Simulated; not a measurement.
Final energies of [H8N3Si3]+ in kcal/mol relative to the state "singlet", each level at its own relaxed geometry (unnamed code in def2-TZVP; open shells unrestricted; singlets unrestricted at PBE, unrestricted at r2SCAN, unrestricted at B3LYP (VWN5), unrestricted at PBE0). A few starts can't show that the lowest structure is among them.

The multiplicity alone is fixed; the levels may sit in different spatial states of the open shells.

The structure taken as zero, at PBE0/def2-TZVP:

```xyz
14

N      0.6888    -1.5633     0.0489
Si     1.7386    -0.3285    -0.2422
N      1.1822     1.2202    -0.1853
Si    -0.5317     1.6834     0.0693
N     -1.3989     0.2293    -0.2228
Si    -1.0723    -1.3659     0.3255
H      1.0712    -2.5014     0.1046
H      3.1561    -0.6017    -0.5025
H      1.8632     1.9673    -0.2714
H     -0.8900     2.7102    -0.9270
H     -0.6192     2.1702     1.4605
H     -2.1191     0.2975    -0.9304
H     -1.7878    -2.3555    -0.5015
H     -1.2809    -1.5618     1.7740
```
Charge +1, spin multiplicity 1.

| state | ends at PBE0 as | PBE | r2SCAN | B3LYP (VWN5) | PBE0 |
|---|---|---|---|---|---|
| triplet | bonds of the start (Cs) | 61.7 | 62.4 | 67.4 | 67.3 |
| singlet | bonds of the start (Cs) | 0.0 | 0.0 | 0.0 | 0.0 |
